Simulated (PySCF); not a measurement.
The aim was a calculation of H₃Si, charge +1, singlet, geometry from GFN2-xTB (a state made from the parent by changing its charge) with B3LYP/6-31G** (PySCF).

The PySCF input:
```python
from pyscf import gto, scf, dft

mol = gto.Mole()
mol.atom = '''
Si    0.00000000   -0.00000000   -0.00000000
H    -0.00225122    1.46487536   -0.01035909
Hh     1.26905148   -0.73079251   -0.03772063
H    -1.26680026   -0.73408285    0.04807972
'''
mol.basis = '6-31g**'
mol.charge = 1
mol.verbose = 4
mol.build()

mf = dft.RKS(mol)
mf.xc = 'b3lyp'
mf.kernel()
```

It wrote (shortened):

```
Traceback (most recent call last):
  File "input.py", line 13, in <module>
  File "site-packages/pyscf/gto/mole.py", line 2558, in build
  File "site-packages/pyscf/gto/mole.py", line 394, in format_atom
  File "site-packages/pyscf/gto/mole.py", line 394, in <listcomp>
  File "site-packages/pyscf/gto/mole.py", line 373, in str2atm
  File "site-packages/pyscf/data/elements.py", line 1218, in _atom_symbol
RuntimeError: Unsupported atom symbol HH
```

**Question.** Find the mistake and give the fix.

**Answer.** The element symbol of atom 3 was typed as Hh. The program stops before any SCF cycle: `RuntimeError: Unsupported atom symbol HH`. Mend: type H.
```diff
-Hh     1.26905148   -0.73079251   -0.03772063
+    H     1.26905148   -0.73079251   -0.03772063
```
The mended run converges to -290.93520 Eh.
